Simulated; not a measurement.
Species: O IV. Configuration: [He] 2s2 2p1. Calculated with a radial shooting solver on a logarithmic mesh with Libxc functionals: non-relativistic Kohn-Sham, OLYP, spin-polarised, spherical densities, point nucleus; open shells are filled with parallel spins first.

Local quantities along the radius. ELF = 1/(1 + alpha^2) is the electron localisation function; alpha = (tau - tau_W)/tau_unif compares the Pauli kinetic energy density with that of the uniform gas (summed over spins).

```
   r/bohr * ELF (the largest magnitude, 1, reaches the edge; | marks zero)
  0.01143 |                                                      *
  0.01259 |                                                      *
  0.01397 |                                                      *
  0.01537 |                                                      *
  0.01706 |                                                      *
  0.01878 |                                                      *
  0.02083 |                                                      *
  0.02293 |                                                      *
  0.02545 |                                                      *
  0.02801 |                                                      *
  0.03108 |                                                      *
  0.03421 |                                                      *
  0.03796 |                                                      *
  0.04179 |                                                      *
  0.04637 |                                                      *
  0.05104 |                                                      *
  0.05664 |                                                      *
  0.06234 |                                                      *
  0.06917 |                                                      *
  0.07614 |                                                      *
  0.08449 |                                                      *
    0.093 |                                                      *
   0.1032 |                                                      *
   0.1136 |                                                      *
    0.126 |                                                      *
   0.1387 |                                                      *
    0.154 |                                                      *
   0.1695 |                                                      *
    0.188 |                                                     *
    0.207 |                                                    *
   0.2297 |                                                 *
   0.2528 |                                          *
   0.2805 |                             *
   0.3088 |               *
   0.3426 |       *
   0.3771 |   *
   0.4185 |   *
   0.4606 |    *
   0.5111 |         *
   0.5626 |                  *
   0.6243 |                                *
   0.6872 |                                          *
   0.7625 |                                               *
   0.8394 |                                                 *
   0.9314 |                                                  *
    1.025 |                                                  *
    1.138 |                                                  *
    1.252 |                                                 *
    1.389 |                                               *
    1.529 |                                            *
    1.697 |                                       *
    1.868 |                               *
    2.073 |                    *
    2.282 |          *
    2.532 |   *
    2.787 |*
    3.092 *
    3.404 *
```

On this mesh the ELF has minima near r = 0.42 bohr, which separate the shells, and maxima near 1.0 (0.93).

Run time: the run behind this took 0.09 s of wall time on one thread (processor not recorded).
